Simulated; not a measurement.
The same ligand exchange along the group F, Cl, Br.

Calculated with an electronic-structure code (gas phase, PBE0-D4/def2-TZVP geometries, no zero-point term in ΔE). CCSD(T)/CBS is the MP2 limit (def2-TZVPP, def2-QZVPP) plus CCSD(T) − MP2 in def2-TZVPP, frozen cores. This one scheme is used for every species. Functionals use def2-TZVPP. For Br outer-core shells are correlated without core-valence functions, which leaves a few kJ/mol of doubt a bond. Scalar relativity is left out up to krypton. One conformer a species, not always the lowest.

```json
{"reaction": "`[F][AlH][CH2][SiH3]` + NH₃ → `[NH2][AlH][CH2][SiH3]` + H–F", "CCSD(T)/CBS(def2) (kJ/mol)": "92"}
{"reaction": "`[SiH3][CH2][AlH][Cl]` + NH₃ → `[NH2][AlH][CH2][SiH3]` + HCl", "CCSD(T)/CBS(def2) (kJ/mol)": "74"}
{"reaction": "`[SiH3][CH2][AlH][Br]` + NH₃ → `[NH2][AlH][CH2][SiH3]` + HBr", "CCSD(T)/CBS(def2) (kJ/mol)": "?"}
```

Question: Fill in the missing values. (An estimate is asked.)

Answer: the program gave: `[SiH3][CH2][AlH][Br]` + NH₃ → `[NH2][AlH][CH2][SiH3]` + HBr: +75.7 kJ/mol.

Largest T1 diagnostic: 0.012, for `[F][AlH][CH2][SiH3]`.

Wall times of runs on species here (2 to 12 atoms): PBE0-D4/def2-TZVPP single point (8 runs), 0.15 to 8.5 s each; CCSD(T)/def2-TZVPP single point (8 runs), 0.25 s to 6.2 min each. They ran on 2 to 4 threads of various AMD EPYC, Arm Neoverse and Intel Xeon processors (where recorded). Some hosts were shared, so the times are rough. The program was a development build.
